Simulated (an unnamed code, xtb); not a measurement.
Relative energy of two isomers of C6H6BCl

We compare a, `Bc1cccc(Cl)c1`, a singlet, with b, `ClB1C=CC=CC=C1`, a singlet. Both are isolated molecules in the gas phase, relaxed with B3LYP/def2-SVP; the shapes shown needn't be the lowest conformers.

a (Å):

```xyz
14

C     0.1201   -0.9904    0.5117
C     0.9286    0.0710    0.0425
C     0.4431    1.3775   -0.0126
C    -0.8634    1.6586    0.4004
C    -1.6770    0.6193    0.8676
C    -1.1982   -0.6887    0.9249
B     0.6532   -2.4372    0.5743
Cl   -3.3112    0.9738    1.3830
H    -0.0517   -3.3307    0.9771
H     1.7806   -2.6854    0.2204
H     1.9505   -0.1422   -0.2810
H     1.0768    2.1897   -0.3774
H    -1.2570    2.6763    0.3639
H    -1.8507   -1.4831    1.2927
```

b (Å):

```xyz
14

C    -0.0195   -1.7919    0.2440
C     1.0623   -1.1587    0.8083
C     1.2259    0.2167    1.1609
C     0.3534    1.2733    1.0342
C    -0.9766    1.3104    0.5121
C    -1.7393    0.2907   -0.0058
B    -1.3598   -1.1812   -0.1636
Cl   -2.5874   -2.2816   -0.8864
H     0.1144   -2.8671    0.0721
H     1.9413   -1.7771    1.0294
H     2.1984    0.4632    1.6003
H     0.7327    2.2381    1.3874
H    -1.4324    2.3082    0.5397
H    -2.7398    0.5893   -0.3424
```

Question: Estimate which is lower in electronic energy at CCSD(T)/def2-SVP, and by roughly how much.

Answer: The CCSD(T)/def2-SVP calculation puts structure b lower, by 27.8 kcal/mol.

How the difference moves with the method:

```csv
level,geometry,E(b) − E(a) (kcal/mol),departure from the last row (kcal/mol),"job, with rough time for the two"
GFN2-xTB,GFN2-xTB,+6.0,+33.8,optimisation
HF/STO-3G,GFN2-xTB,−15.1,+12.7,"single point, 0.42 s"
r2SCAN-D4/def2-SVP,GFN2-xTB,−29.3,−1.5,"single point, 4.3 s"
B3LYP/def2-SVP,B3LYP/def2-SVP,−28.4,−0.6,"optimisation, 23 s"
HF/def2-SVP,B3LYP/def2-SVP,−25.7,+2.1,part of the CCSD(T) run
MP2/def2-SVP,B3LYP/def2-SVP,−25.8,+2.0,part of the CCSD(T) run
CCSD(T)/def2-SVP,B3LYP/def2-SVP,−27.8,,"single point, 62 s"
```

As drawn, b has 1 B–Cl, 1 C–B, 3 C=C, 2 C–C, 2 C–H in place of 6 C∷C, 1 C–Cl, 2 B–H (∷ is an aromatic bond). Structure a has a 6-membered ring (with an aromatic ring), b a 7-membered ring.

GFN2-xTB puts the two in the other order. The largest departure from CCSD(T)/def2-SVP is that of GFN2-xTB, 33.8 kcal/mol. MP2 in a larger basis moves the difference by +2.9 kcal/mol, a step that isn't added because spin contamination makes open-shell MP2 unreliable in this search.

With thermal terms from frequencies at re-optimised GFN2-xTB minima (ideal gas, soft modes damped towards free rotors, one conformer each, 298.15 K, 1 atm): on the last row, ΔE + ΔZPE = −25.4, ΔH = −25.5, ΔG = −25.0 kcal/mol.

The correlated steps freeze 12 core orbitals. Programs: unnamed code, xtb 6.7.1; the last row on 4 threads of Arm Neoverse V1 on a shared host.
